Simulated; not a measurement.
Calculated with an electronic-structure code (gas phase, PBE0-D4/def2-TZVP geometries, no zero-point term in ΔE). CCSD(T)/CBS adds triple-zeta CCSD(T) − MP2 to the extrapolated MP2 energy (def2 sets, frozen cores). Functionals use def2-TZVPP. One conformer a species, not always the lowest.

Consider the substitution at a C–C bond: `F[SiH2]CC[SiH3]` + `OB[SiH3]` → `[SiH3]BOC[SiH3]` + `C[SiH2]F`.

`F[SiH2]CC[SiH3]`:

```xyz
14

F     2.646   -0.314   -0.217
Si    1.685    0.497    0.782
C     0.113   -0.474    1.025
C    -0.612   -0.911   -0.254
Si   -1.373    0.470   -1.281
H     2.403    0.654    2.072
H     1.445    1.829    0.173
H    -0.545    0.135    1.658
H     0.373   -1.351    1.630
H     0.065   -1.479   -0.901
H    -1.428   -1.599   -0.002
H    -2.233    1.327   -0.419
H    -2.208   -0.115   -2.364
H    -0.332    1.331   -1.901
```

`OB[SiH3]`:

```xyz
8

O    -0.145   -0.850   -1.618
B     0.230    0.166   -0.812
Si   -0.175    0.068    1.171
H     0.088   -0.718   -2.542
H     0.802    1.115   -1.291
H    -1.009    1.239    1.570
H     1.096    0.156    1.947
H    -0.887   -1.175    1.575
```

`[SiH3]BOC[SiH3]`:

```xyz
14

Si   -1.951   -0.401    2.076
B    -0.481   -0.147    0.708
O    -0.807    0.105   -0.566
C     0.147    0.293   -1.609
Si    1.997    0.250   -1.176
H    -1.762    0.551    3.208
H    -1.874   -1.777    2.646
H    -3.315   -0.202    1.515
H     0.686   -0.221    1.015
H    -0.049   -0.466   -2.373
H    -0.072    1.258   -2.079
H     2.439   -1.074   -0.671
H     2.377    1.316   -0.215
H     2.666    0.514   -2.480
```

`C[SiH2]F`:

Z-matrix (Å, degrees):
```
C
Si 1 1.853
H 1 1.094 2 110.1
H 1 1.092 2 111.0 3 -119.6
H 1 1.092 2 111.1 3 119.7
F 2 1.604 1 109.4 3 179.8
H 2 1.485 1 111.5 3 61.3
H 2 1.485 1 111.5 3 -61.7
```

| level | ΔE (eV) |
| --- | --- |
| PBE-D4 | 0.41 |
| r2SCAN-D4 | 0.41 |
| ωB97M-V | 0.44 |
| PBE | 0.38 |
| r2SCAN | 0.40 |
| CCSD(T)/def2-TZVPP | 0.45 |
| HF/CBS(def2) | 0.40 |
| CCSD/CBS(def2) | 0.48 |

Task: What does CCSD(T)/CBS give? (Estimate.)

Result: the program gave: +0.47 eV. The listed levels differ from it by -0.06, -0.06, -0.03, -0.09, -0.07, -0.02, -0.07, 0.01 eV.

Largest T1 diagnostic among the species: 0.015.

In def2-TZVPP, CCSD(T) changes the Hartree–Fock value by +0.04 eV (the triples alone add −0.01 eV) and MP2 changes it by +0.11 eV. The D4 term adds +0.04 eV with B3LYP and +0.02 eV with PBE0; it sums over pairs of atoms, weighted by their polarisabilities, and B3LYP, whose exchange is more repulsive, gets the larger term. From PBE to PBE0 (25 % exact exchange), in def2-TZVPP and without D4, ΔE moves by +0.05 eV.

B3LYP here is the variant with VWN-RPA as its local correlation; programs differ in this.

CCSD(T)/CBS has its own doubt, a few kJ/mol and more with outer-core shells, so smaller differences from it don't rank the levels.

Wall-clock times of runs on species here (8 to 14 atoms): PBE-D4/def2-TZVPP single point (4 runs), 1.3 to 4 s each on 2 to 4 threads; PBE0-D4/def2-TZVPP single point (4 runs), 1.6 to 4.7 s each on 2 to 4 threads; B97M-V/def2-TZVPP single point (3 runs), 3.7 to 7 s each on 2 to 4 threads; wB97M-V/def2-TZVPP single point (4 runs), 5 to 18 s each on 2 to 4 threads; PBE0-D4/def2-TZVP vibrational analysis (3 runs), 57 to 87 s each on 2 to 4 threads; CCSD(T)/def2-TZVPP single point (4 runs), 1.9 s to 18 min each on 2 to 4 threads, plus one NVIDIA H100 GPU for one of the runs. They ran on various AMD EPYC and Arm Neoverse processors. The hosts and some GPUs were shared, and the program was a development build.
